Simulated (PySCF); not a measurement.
## Radial density of Hs⁸¹⁺ (hassium, charge +81)

PBEsol, [Ar] 3d9, 2D determinant. Computed with PySCF 2.14 in an even-tempered Gaussian basis (16 s from 30 bohr⁻², ratio 2.5; 13 p from 38 bohr⁻², ratio 2.5; 7 d from 38 bohr⁻², ratio 2.5; 4 f from 150 bohr⁻², ratio 2.7; 3 g from 230 bohr⁻², ratio 2.7), with the spin-free X2C one-electron Hamiltonian (Gaussian nucleus).

```csv
r (bohr),4πr²ρ (e/bohr),4πr²(ρα − ρβ)
0.0155,142.1,0.0614
0.0261,202.0,0.5614
0.0439,186.0,3.2415
0.0739,154.4,8.9437
0.124,143.8,7.3939
0.209,16.00,0.8406
0.352,0.09767,0.0058
```

Densities and radii are taken from the X2C orbitals without a picture-change correction, which distorts them close to the nucleus.

Spin-orbit coupling, absent here, splits the open shell strongly.
